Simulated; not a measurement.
`C=N[SiH]([SiH3])Cl` + `C[NH][GeH3]` → `C[N]([SiH3])[GeH3]` + `C=N[SiH2]Cl`  (cleavage of the Si–Si bond)

Gas-phase electronic energies from the program, PBE0-D4/def2-TZVP geometries. CCSD(T)/CBS adds triple-zeta CCSD(T) − MP2 to the extrapolated MP2 energy (def2 sets, frozen cores). DFT in def2-TZVPP. For Ge outer-core shells are correlated without core-valence functions, which leaves a few kJ/mol of doubt a bond. Scalar relativity is left out up to krypton. Each species was taken in one conformer, which may not be the lowest.

```csv
level,ΔE (kJ/mol)
ωB97M-V,-58.4
SCS-MP2/def2-TZVPP,-67.3
```

**Question.** What does CCSD(T)/CBS give? (Best estimate.)

**Answer.** Computed: -56.5 kJ/mol. The listed levels differ from it by -1.9, -10.8 kJ/mol.

Largest T1 diagnostic among the species: 0.013.

From PBE to PBE0 (25 % exact exchange), in def2-TZVPP and without D4, ΔE moves by −7.5 kJ/mol.

CCSD(T)/CBS has its own doubt, a few kJ/mol and more with outer-core shells, so smaller differences from it don't rank the levels.

Wall times of runs on species here (8 to 13 atoms): PBE0-D4/def2-TZVPP single point (4 runs), 3.5 to 20 s each; PBE0-D4/def2-TZVP vibrational analysis (3 runs), 2 to 9.5 min each. They ran on 2 to 4 threads of AMD EPYC or Arm Neoverse V1 (where recorded). Some hosts were shared with other jobs. The program was a development build.
